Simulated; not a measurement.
Ionisation ladder of rubidium, from Rb I to Rb V. Each ion is in the ground configuration listed by NIST, and IE = E(next ion) - E(this ion). Method: scalar-relativistic Kohn-Sham, PBE, spin-polarised, spherical densities, point nucleus; open shells are filled with parallel spins first (spin-orbit coupling, left out, can overturn this in heavy ions); computed with a radial shooting solver on a logarithmic mesh with Libxc functionals.

species      configuration  E (hartree)  IE, Delta-SCF (eV)  -e(HOMO) (eV)     HOMO  <r> HOMO (bohr)  IE, NIST (eV)       kind  error (eV)
Rb I              [Kr] 5s1  -2981.20150               4.290          2.436    5s up             5.17          4.177       exp.      +0.113
Rb II                 [Kr]  -2981.04383              27.360         21.651       4p             1.71         27.290       exp.      +0.071
Rb III   [Ar] 3d10 4s2 4p5  -2980.03836              39.278         33.214  4p down             1.64         39.247  semi-emp.      +0.031
Rb IV    [Ar] 3d10 4s2 4p4  -2978.59493              51.732         45.446  4p down             1.58           52.2  semi-emp.      -0.468
Rb V     [Ar] 3d10 4s2 4p3  -2976.69380              69.146         62.100    4p up             1.51           68.4     theory      +0.706

Reference values: NIST Atomic Spectra Database (exp. = measured, semi-emp. = semi-empirical, theory = theoretical value adopted there). Errors are taken from the NIST values before rounding. The ionisation energy per charge of the ion left behind rises most, in proportion, at Rb II ([Kr]), from 4.290 to 13.680 eV. Against the entries that are not theoretical the mean signed error is +0.5 % and the largest +2.7 %. Open shells are spherical and high-spin; term and fine-structure splittings are not resolved.

Time and hardware: 6 timed runs behind this needed 0.18 to 3.8 s of wall time each (median 0.19 s), on one thread (processor not recorded).
